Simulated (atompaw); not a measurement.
# How hard is this Sr (Z = 38) PAW (atompaw) potential?

- Element: Sr
- Generator: atompaw 4.2.0.5
- Type: PAW
- Functional: PBE
- Relativity: scalar-relativistic
- Frozen core: [Ar] 3d10
- Valence charge: 10
- Reference configuration: 4s2 4p6 4d0 5s1.5 5p0.5
- Partial waves: 4s (bound): rc 2.00 bohr; 5s (bound): rc 2.20 bohr; 4p (bound): rc 2.45 bohr; 5p (bound): rc 3.00 bohr; 4d (bound, empty): rc 3.00 bohr; 4d channel at 0.15 Ry: rc 3.00 bohr
- Local potential: bessel scheme, radius 2.30 bohr
- Core correction: smooth core density matched at 1.70 bohr
- Augmentation charge: sinc compensation charge, radius 2.85 bohr; PAW radius 3.00 bohr; waves and projectors: custom rrkj gramschmidtortho

The pseudo-atom Hamiltonian at the reference potential is diagonalised in spherical Bessel functions j_l(qr) that vanish at 20 bohr, with q² up to the cutoff. All-electron valence levels (Ry): 4s -3.0559, 5s -0.2844, 4p -1.7262, 5p -0.1153, 4d -0.1277.

**Question.** How do the lowest levels (Ry) of each channel move with the cutoff, and are there ghosts?

**Answer.**

```
cutoff (Ry)     s #1     s #2     p #1     p #2    p #3     d #1    d #2    f #1    f #2  Σ f·Δε (mRy)
          8  -3.0380  -0.2694  -1.7110  -0.0888  0.0394  -0.1235  0.0325  0.0766  0.1868         162.4
         10  -3.0499  -0.2749  -1.7198  -0.0966  0.0360  -0.1272  0.0320  0.0766  0.1868          73.6
         12  -3.0544  -0.2792  -1.7247  -0.1078  0.0315  -0.1276  0.0319  0.0766  0.1868          23.6
         15  -3.0555  -0.2821  -1.7258  -0.1148  0.0289  -0.1276  0.0319  0.0766  0.1868           6.6
         18  -3.0556  -0.2841  -1.7259  -0.1149  0.0289  -0.1277  0.0319  0.0766  0.1868           3.1
         21  -3.0557  -0.2843  -1.7260  -0.1151  0.0288  -0.1277  0.0319  0.0766  0.1868           1.5
         25  -3.0558  -0.2843  -1.7261  -0.1153  0.0288  -0.1277  0.0319  0.0766  0.1868           0.5
         30  -3.0558  -0.2844  -1.7261  -0.1153  0.0287  -0.1277  0.0319  0.0766  0.1868           0.3
         35  -3.0558  -0.2844  -1.7262  -0.1153  0.0287  -0.1277  0.0319  0.0766  0.1868           0.2
        400  -3.0559  -0.2844  -1.7262  -0.1153  0.0287  -0.1277  0.0319  0.0766  0.1868           0.0
```

Result: no extra level below or beside the all-electron valence levels (s, p, d, f tested); 10 mRy is reached at 15 Ry and 1 mRy at 25 Ry.

Time and hardware: the atompaw run behind this took 5.8 s on one thread (processor not recorded).
